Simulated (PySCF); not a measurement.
J couplings in Al(OEt2)F3

Cartesian coordinates in Å; atom numbers follow the order of the lines, from 1:
```xyz
19

Al   -0.0876    0.3575   -2.0601
O     0.6197   -0.1484   -0.3741
C     0.2531   -1.3955    0.2541
C    -1.2430   -1.5718    0.3389
C     1.1692    0.9055    0.4427
C     0.1187    1.5910    1.2803
H     0.7317   -1.4033    1.2449
H     0.7101   -2.1853   -0.3586
H    -1.7234   -0.7522    0.8904
H    -1.6757   -1.6258   -0.6699
H    -1.4668   -2.5186    0.8529
H     1.9780    0.4629    1.0452
H     1.6244    1.5924   -0.2849
H    -0.2959    0.9239    2.0507
H     0.5656    2.4566    1.7910
H    -0.7001    1.9446    0.6368
F     1.1623    1.2948   -2.6472
F    -1.4538    1.2190   -1.6283
F    -0.3492   -1.1539   -2.7203
```

Couplings: B3LYP/pcJ-1 (spin–dipole term only in couplings to heteroatoms) in PySCF, geometry PBE0-D3(BJ)/def2-SVP; gas phase, one conformer, non-relativistic. Couplings are averaged over pairs made equivalent by symmetry, fast rotation or ring inversion, so a value needn't be that of the named pair in this geometry, while other rotamers aren't included; one pair stands for each set, and the list holds those of at least 1.5 Hz over up to four bonds, among pairs with at least one H or F atom (others weren't computed).

Isotopes: ¹³C, ¹H, ²⁷Al, ¹⁹F, ¹⁷O. Couplings to quadrupolar nuclei such as 17O and 33S are rarely resolved in practice.

```json
{"pair": "Al1, F17", "bonds": "1", "J (Hz)": "?"}
{"pair": "C3, H7", "bonds": "1", "J (Hz)": "153.7"}
{"pair": "C4, H9", "bonds": "1", "J (Hz)": "?"}
{"pair": "O2, H7", "bonds": "2", "J (Hz)": "-6.1"}
{"pair": "C3, H9", "bonds": "2", "J (Hz)": "-3.4"}
{"pair": "H7, H8", "bonds": "2", "J (Hz)": "-13.9"}
{"pair": "H9, H10", "bonds": "2", "J (Hz)": "?"}
{"pair": "F17, F18", "bonds": "2", "J (Hz)": "-86.0"}
{"pair": "Al1, H7", "bonds": "3", "J (Hz)": "2.0"}
{"pair": "O2, H9", "bonds": "3", "J (Hz)": "-5.0"}
{"pair": "C3, H12", "bonds": "3", "J (Hz)": "5.5"}
{"pair": "H7, H9", "bonds": "3", "J (Hz)": "?"}
```

Q: Estimate the withheld couplings, with signs.

A: 
- ¹J(Al1,F17) = -143.1 Hz (bond length 1.669 Å)
- ¹J(C4,H9) = 135.6 Hz (mean over equivalent pairs that range from 129.7 to 141.8 Hz in this conformer)
- ²J(H9,H10) = -14.6 Hz (mean over equivalent pairs that range from -16.4 to -12.4 Hz in this conformer)
- ³J(H7,H9) = 8.2 Hz (mean over equivalent pairs that range from 1.2 to 17.8 Hz in this conformer)

The B3LYP/pcJ-1 indirect spin-spin coupling run behind this (19 atoms in its input) took 91 s of wall time on 2 threads of Intel Xeon 6975P-C, with a peak memory of 1.8 GiB. The host was shared with other jobs, which can slow a run.
